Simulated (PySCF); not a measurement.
# GaSiH7O7

GaSiH7O7 is a molecule drawn as a unit of a network glass or zeolite (built as: Si Ga, OH ends, O bridges), neutral, singlet. The structure, one conformer, was relaxed in the gas phase by PBE0-D3(BJ)/def2-SVP. No frequency run checks that it is a minimum.

SMILES: O[Si](O)(O)[OH+][Ga-]([OH])([OH])[OH]

```tsv
atom	x (Å)	y (Å)	z (Å)
O1	-1.845	2.275	1.106
Si2	-0.720	1.476	0.229
O3	0.762	2.107	0.383
O4	-1.300	1.183	-1.265
O5	-0.516	-0.096	0.962
Ga6	0.736	-1.307	-0.053
O7	2.157	-0.190	0.166
O8	0.016	-1.121	-1.717
O9	0.546	-2.912	0.705
H10	-2.640	2.510	0.619
H11	1.469	1.418	0.346
H12	-0.891	0.381	-1.677
H13	-1.298	-0.514	1.342
H14	2.812	-0.263	-0.535
H15	-0.405	-1.914	-2.063
H16	1.108	-3.045	1.474
```

Shieldings: GIAO PBE0/pcSseg-1. Shifts are against computed references at the same level: H TMS (σ 31.27 ppm), Si TMS (σ 352.0 ppm). Core levels by delta-SCF with SCAN, pcX-2 on the ionised atom and pcseg-1 elsewhere, spin-free X2C (2p3/2 is the spin-free 2p value less a third of a first-order spin-orbit splitting); from the vacuum level, for chosen atoms.

Give the shieldings and core levels atom by atom.


```csv
atoms,bonded to,σ (ppm),δ (ppm),core level (eV)
O1,1 Si + 1 H,289.7,-,1s 539.35
Si2,4 O,412.2,-60.2,2p3/2 108.99
O3,1 Si + 1 H,262.3,-,1s 538.25
O4,1 Si + 1 H,256.5,-,1s 538.30
O5,1 Ga + 1 Si + 1 H,259.6,-,1s 540.10
Ga6,4 O,1536.9,-,-
O7,1 Ga + 1 H,311.3,-,-
O8,1 Ga + 1 H,310.5,-,-
O9,1 Ga + 1 H,322.3,-,-
H10,1 O,29.06,2.21,-
H11,1 O,23.90,7.37,-
H12,1 O,23.80,7.47,-
H13,1 O,28.81,2.46,-
H14,1 O,30.73,0.54,-
H15,1 O,30.45,0.82,-
H16,1 O,30.61,0.65,-
```

Values are those of this one static structure; atoms that internal rotation interchanges would show their mean in an NMR spectrum.

Which of O1, O3, O4, O5 holds its core electrons tightest, and by how much against the loosest?

O5 (bonded to 1 Ga + 1 Si + 1 H), by 1.86 eV over O3 (bonded to 1 Si + 1 H).

By CAM-B3LYP/def2-SVPD (TDDFT singlets, Tamm-Dancoff triplets, ionisation by delta-SCF), where does absorption start, and what does vertical ionisation take?

The lowest singlet lies at 6.87 eV (f 0.020), the strongest of the first 6 at 7.78 eV (f 0.099), the lowest triplet at 6.47 eV; vertical ionisation takes 11.28 eV.

Shieldings and excitations lack spin-orbit coupling, which matters at and next to atoms heavier than Zn.

Run times: 3 timed runs behind this (inputs of 16 atoms) took 51 s to 12 min of wall time each, on one thread of Intel Xeon Platinum 8375C. Of these: PBE0/pcSseg-1 NMR shielding, 51 s; TDDFT CAM-B3LYP/def2-SVPD, 12 min. This isn't a like-for-like benchmark. The hosts were shared with other jobs, which can slow a run.
